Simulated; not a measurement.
Input file for C₂H₈OSi₂, SMILES `COC1[SiH2][SiH2]1`:

```yaml
crystal:
  periodic: [false, false, false]
  atoms:
    - {symbol: C, position_ang: [-1.937853, -0.801242, 0.054697]}
    - {symbol: O, position_ang: [-0.915310, -0.330529, 0.892909]}
    - {symbol: C, position_ang: [-0.013573, 0.494484, 0.225455]}
    - {symbol: Si, position_ang: [1.273077, -0.102249, -1.076083]}
    - {symbol: Si, position_ang: [1.711954, 0.875370, 0.917663]}
    - {symbol: H, position_ang: [-2.538414, 0.025072, -0.348776]}
    - {symbol: H, position_ang: [-1.525748, -1.373071, -0.788855]}
    - {symbol: H, position_ang: [-2.577952, -1.450602, 0.652690]}
    - {symbol: H, position_ang: [-0.465090, 1.428793, -0.145979]}
    - {symbol: H, position_ang: [1.254919, 0.521995, -2.421365]}
    - {symbol: H, position_ang: [1.525208, -1.563164, -1.108299]}
    - {symbol: H, position_ang: [2.040346, 2.294622, 1.193157]}
    - {symbol: H, position_ang: [2.189036, -0.054180, 1.967585]}
basis:
  gaussian: {orbitals: def2-SVP}
correlation: {method: ccsd_t}
```

```sh
$ dft run in.yaml --threads 4 --pin off --events-out ev --progress --plain
```

The program prints (abridged):

```
Functional definition: HF
1167 factors; integrals over basis functions are off by at most 1.1e-3 eV
mean field evaluation 1: about -19936.0727 eV, gradient 2.8e1 eV
mean field evaluation 2: about -19936.0765 eV, gradient 2.8e1 eV
mean field evaluation 4: about -19938.5981 eV, gradient 4.6e0 eV
mean field evaluation 8: about -19938.6580 eV, gradient 2.4e-4 eV
mean field -19938.65799244 eV, -732.7321663144 hartree, gradient 1.8e-6 eV, S^2 0.000000; 0 other end points of the search recorded, 0 dependent functions left out
13 core orbitals not correlated: weight in the atoms' cores, before any rotation towards them, 1.000 or more for the frozen orbitals, at most 0.000 for the correlated occupied ones
reference -19938.65799244 eV, -732.7321663144 hartree; 15, 15 occupied and 90, 90 virtual orbitals, 1167 factors
second order -17.97815702 eV of doubles, -0.00000000 eV of singles
cycle   1  -19.04883362 eV  change    -1.1e0 eV  update   1.1e-1
cycle   2  -19.64492473 eV  change   -6.0e-1 eV  update   3.3e-2
cycle   3  -19.75973730 eV  change   -1.1e-1 eV  update   1.6e-2
cycle   4  -19.75573863 eV  change    4.0e-3 eV  update   4.3e-3
cycle   5  -19.75471069 eV  change    1.0e-3 eV  update   2.0e-3
cycle   6  -19.75465223 eV  change    5.8e-5 eV  update   6.7e-4
cycle   7  -19.75433730 eV  change    3.1e-4 eV  update   2.9e-4
cycle   8  -19.75431837 eV  change    1.9e-5 eV  update   9.5e-5
cycle   9  -19.75435206 eV  change   -3.4e-5 eV  update   3.9e-5
cycle  10  -19.75434703 eV  change    5.0e-6 eV  update   1.4e-5
perturbative correction -0.61406779 eV, -0.0225665750 hartree
Total energy: -19959.02640726 eV, -733.4806917528 hartree
```

It took 4.7 s on 4 threads of a server CPU on a shared host, with 0.64 GiB of host memory at the peak.

The correlation energy is -20.368 eV, 3.0 % of it from (T); the T1 diagnostic reads 0.0126.

Hardware for the timed runs behind this: 4 threads of Intel Xeon 6975P-C. The machines were shared, and the program was a development build.
